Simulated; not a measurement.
Cm LIX, 38 electrons, occupied as [Kr] 4d2 (the NIST ground configuration).

Method: Dirac Kohn-Sham, BLYP, spin-unpolarised, spherical densities, finite nucleus; open shells fill j = l - 1/2 first; Fermi nuclear charge, rms radius 5.8153 fm; computed with a radial shooting solver on a logarithmic mesh with Libxc functionals.

Energy parts (eV):
total: -780226.84
kinetic: 995117.30
electron-nucleus: -1906402.68
Hartree: 141528.80
exchange-correlation: -10470.26

Orbitals (lengths in bohr, moments of r in powers of bohr; r(90%) holds 90 % of the orbital's charge):
orbital,occ.,eigenvalue (eV),<r>,r(90%),<r^2>,<r^4>,small-component weight
1s1/2,2,-131672.0,0.01281,0.0238,0.0002319,1.560e-07,1.41e-01
2s1/2,2,-27664.69,0.05286,0.0839,0.003384,0.00002059,3.35e-02
2p1/2,2,-26866.00,0.04251,0.0724,0.002305,0.00001158,3.37e-02
2p3/2,4,-22119.48,0.05326,0.0866,0.003458,0.00002350,2.80e-02
3s1/2,2,-9409.591,0.1363,0.201,0.02142,0.0006928,1.19e-02
3p1/2,2,-9050.206,0.1275,0.193,0.01908,0.0005779,1.18e-02
3p3/2,4,-7910.210,0.1458,0.218,0.02470,0.0009437,1.02e-02
3d3/2,4,-7355.852,0.1252,0.194,0.01832,0.0005790,1.00e-02
3d5/2,6,-7127.710,0.1305,0.200,0.01978,0.0006635,9.64e-03
4s1/2,2,-4429.321,0.2743,0.389,0.08493,0.01005,5.27e-03
4p1/2,2,-4267.743,0.2690,0.386,0.08235,0.009632,5.19e-03
4p3/2,4,-3885.862,0.2958,0.422,0.09928,0.01385,4.66e-03
4d3/2,2,-3641.571,0.2821,0.411,0.09131,0.01218,4.48e-03
4d5/2,0,-3564.498,0.2893,0.421,0.09581,0.01335,4.36e-03

The highest occupied level is 4d3/2 at -3641.6 eV. The density falls to 0.001 e/bohr^3 at r = 0.78 bohr. Summed over all electrons, <r^2> = 1.312 bohr^2, which gives a Langevin (diamagnetic) susceptibility term of -1.04 x 10^-6 cm^3/mol. For comparison, the ionisation energy in NIST's Atomic Spectra Database is 3679 eV (theoretical). In exact Kohn-Sham theory the highest level is minus the ionisation energy, but local and semilocal functionals leave it too shallow, through self-interaction and a potential that decays too fast; potentials with the right tail come closer. The electron density at the nucleus is 8.677e+06 e/bohr^3.

Beside tabulated values, note that spin-unpolarised runs miss the spin-polarisation part of the exchange energy of open shells.

Run time: the calculation behind this took 0.13 s on one thread (processor not recorded).
